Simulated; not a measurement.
`[SiH3][C]1=[CH][GeH2]1` + H–F → `F[SiH3]` + `[CH]1=[CH][GeH2]1`  (ligand exchange at the Si–C bond)

Computed with an electronic-structure code on PBE0-D4/def2-TZVP structures; ΔE is electronic, products minus reactants. CCSD(T)/CBS adds triple-zeta CCSD(T) − MP2 to the extrapolated MP2 energy (def2 sets, frozen cores). This one scheme is used for every species. DFT in def2-TZVPP. B3LYP here is the variant with VWN-RPA as its local correlation; programs differ in this. For Ge outer-core shells are correlated without core-valence functions, which leaves a few kJ/mol of doubt a bond. Scalar relativity is left out up to krypton.

```csv
level,ΔE (kJ/mol),difference from CCSD(T)/CBS
PBE0-D4,-94.2,6.3
ωB97X-V,-108.7,-8.2
ωB97M-V,-107.3,-6.8
B2PLYP,-110.4,-9.9
PBE,-97.1,3.4
r2SCAN,-106.2,-5.7
PBE0,-99.8,0.7
B3LYP,-114.1,-13.6
HF/def2-TZVPP,-129.7,-29.2
MP2/def2-TZVPP,-99.1,1.4
SCS-MP2/def2-TZVPP,-107.0,-6.5
CCSD/def2-TZVPP,-106.7,-6.2
HF/def2-QZVPP,-131.7,-31.2
HF/CBS(def2),-132.0,-31.5
MP2/CBS(def2),-97.4,3.1
CCSD/CBS(def2),-105.0,-4.5
CCSD(T)/CBS,-100.5,0
```

Largest T1 diagnostic among the species: 0.013.

In def2-TZVPP, CCSD(T) changes the Hartree–Fock value by +27.5 kJ/mol (the triples alone add +4.5 kJ/mol) and MP2 changes it by +30.5 kJ/mol. The D4 term adds +9.8 kJ/mol with B3LYP and +5.5 kJ/mol with PBE0; it sums over pairs of atoms, weighted by their polarisabilities, and B3LYP, whose exchange is more repulsive, gets the larger term.

CCSD(T)/CBS has its own doubt, a few kJ/mol and more with outer-core shells, so smaller differences from it don't rank the levels.

Wall times of runs on species here (2 to 10 atoms): PBE0-D4/def2-TZVPP single point (4 runs), 0.15 to 2.9 s each on 2 to 4 threads; wB97M-V/def2-TZVPP single point (4 runs), 0.55 to 12 s each on 2 to 4 threads; PBE0-D4/def2-TZVP vibrational analysis (3 runs), 1.2 to 72 s each on 2 threads; MP2/def2-QZVPP single point (2 runs), 15 to 22 s each on 2 to 4 threads. They ran on Arm Neoverse V1 or Intel Xeon 6975P-C (where recorded). Some hosts were shared, so the times are rough. The program was a development build.
